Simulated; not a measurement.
The numbers below are computed, except where a source is named.
All-electron atom: Ba3+ in [Kr] 4d10 5s1 5p5 5d1 (not the ground configuration).

Code: a radial shooting solver on a logarithmic mesh with Libxc functionals. Model: scalar-relativistic Kohn-Sham, PBEsol, spin-polarised, spherical densities, point nucleus; open shells are filled with parallel spins first (spin-orbit coupling, left out, can overturn this in heavy ions).

Energy parts (hartree):
total: -8129.1949
kinetic: 8581.4776
electron-nucleus: -19617.6604
Hartree: 3100.3621
exchange-correlation: -193.3742

Orbitals (lengths in bohr, moments of r in powers of bohr; <r^-3> diverges for s and p1/2):
\begin{tabular}{lrrrrrr}
orbital & occ. & eigenvalue (hartree) & <r^-3> & <r^4> & <r^2> & <1/r> \\ \hline
1s up & 1 & -1369.769 & - & 2.076e-06 & 0.0008889 & 60.68 \\
1s down & 1 & -1369.763 & - & 2.076e-06 & 0.0008889 & 60.68 \\
2s up & 1 & -217.4446 & - & 0.0003470 & 0.01422 & 13.95 \\
2s down & 1 & -217.4397 & - & 0.0003470 & 0.01422 & 13.95 \\
2p up & 3 & -195.1270 & 7022 & 0.0002526 & 0.01130 & 13.27 \\
2p down & 3 & -195.1217 & 7022 & 0.0002526 & 0.01130 & 13.27 \\
3s up & 1 & -46.75993 & - & 0.01441 & 0.09749 & 5.041 \\
3s down & 1 & -46.75415 & - & 0.01440 & 0.09748 & 5.041 \\
3p up & 3 & -39.60611 & 1381 & 0.01507 & 0.09754 & 4.782 \\
3p down & 3 & -39.59992 & 1381 & 0.01506 & 0.09752 & 4.782 \\
3d up & 5 & -29.20971 & 189.8 & 0.01274 & 0.08393 & 4.534 \\
3d down & 5 & -29.20339 & 189.9 & 0.01273 & 0.08391 & 4.534 \\
4s up & 1 & -10.04401 & - & 0.3824 & 0.5121 & 2.086 \\
4s down & 1 & -10.03114 & - & 0.3812 & 0.5116 & 2.086 \\
4p up & 3 & -7.73412 & 289.9 & 0.5077 & 0.5816 & 1.921 \\
4p down & 3 & -7.72042 & 290.0 & 0.5042 & 0.5802 & 1.922 \\
4d up & 5 & -4.37967 & 32.08 & 0.8981 & 0.7403 & 1.658 \\
4d down & 5 & -4.36084 & 32.24 & 0.8789 & 0.7342 & 1.662 \\
4f up & 0 & -0.96202 & 3.005 & 9.214 & 1.971 & 1.066 \\
4f down & 0 & -0.91466 & 3.155 & 8.566 & 1.877 & 1.090 \\
5s up & 1 & -2.25407 & - & 11.40 & 2.816 & 0.8319 \\
5s down & 0 & -2.16868 & - & 11.42 & 2.809 & 0.8361 \\
5p up & 3 & -1.66545 & 45.46 & 19.38 & 3.638 & 0.7242 \\
5p down & 2 & -1.57797 & 45.49 & 19.97 & 3.674 & 0.7231 \\
5d up & 1 & -0.90407 & 3.599 & 64.16 & 6.466 & 0.5384 \\
5d down & 0 & -0.83032 & 3.334 & 72.46 & 6.833 & 0.5232 \\
6s up & 0 & -0.76481 & - & 242.2 & 13.19 & 0.3774 \\
6s down & 0 & -0.72321 & - & 257.2 & 13.60 & 0.3698 \\
\end{tabular}

The highest occupied level is 5d up at -24.601 eV. The configuration is held as typed, so some empty levels lie below it. Summed over all electrons, <r^2> = 41.14 bohr^2, which gives a Langevin (diamagnetic) susceptibility term of -32.6 x 10^-6 cm^3/mol. Spin moment in Bohr magnetons: 3. The density falls to 0.001 e/bohr^3 at r = 3.77 bohr.

Cost: the run behind this took 0.34 s of wall time on one thread (processor not recorded).
